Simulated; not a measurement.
Reactions of C3H6ClFSi, SMILES `C=C[Si](C)(F)Cl`.

Program: an electronic-structure code. Geometries: PBE0-D4/def2-TZVP. ΔE: electronic, gas phase. CBS: MP2 limit from def2 TZ/QZ plus the TZ coupled-cluster correction, frozen cores. This one scheme is used for every species. Double bonds are as drawn, so ΔE can hold a change between cis and trans. Elements past krypton have def2 core potentials. For Nb outer-core shells are correlated without core-valence functions, which leaves a few kJ/mol of doubt a bond. Each species was taken in one conformer, which may not be the lowest.

Task: Order these by ΔE at CCSD(T)/CBS, lowest first. (Best estimate.)
A. `C=C[Si](C)(F)Cl` + `B[SiH2]O[SiH2]F` → `B[Si](C)(F)Cl` + `C=C[SiH2]O[SiH2]F`
B. `C=C[Si](C)(F)Cl` + `[O]=[Nb]([OH])([OH])[Cl]` → `C=C[Si](C)(O)F` + `[O]=[Nb]([OH])([Cl])[Cl]`
C. `C=C[Si](C)(F)Cl` + HCl → `C=C[Si](F)(Cl)Cl` + CH₄
D. `C=C[Si](C)(F)Cl` + `[AlH2][O][SiH2]S` → `C[Si](F)(Cl)[O][AlH2]` + `C=C[SiH2]S`
E. `C=C[Si](C)(F)Cl` + ethanol → `CCO[Si](C)(F)Cl` + ethylene
F. `C=C[Si](C)(F)Cl` → `C[C@]1(Cl)[SiH2][C@@H]1F`
G. `C=C[Si](C)(F)Cl` → `C[SiH2]/C(Cl)=C\F`
H. `C=C[Si](C)(F)Cl` → `C/C(Cl)=C(\F)[SiH3]`

Result: E (-1.18 eV), C (-0.98 eV), B (-0.30 eV), D (-0.18 eV), A (+0.04 eV), G (+4.11 eV), H (+4.47 eV), F (+5.20 eV).

Largest T1 diagnostic: 0.022, for `[O]=[Nb]([OH])([OH])[Cl]`.

Wall times of runs on species here: PBE0-D4/def2-TZVP vibrational analysis (10 runs), 1.5 s to 3.6 min each. They ran on 2 to 4 threads of various AMD EPYC, Arm Neoverse and Intel Xeon processors (where recorded), plus one NVIDIA H100 GPU for one of the runs. Some shared hosts and GPUs; development build.
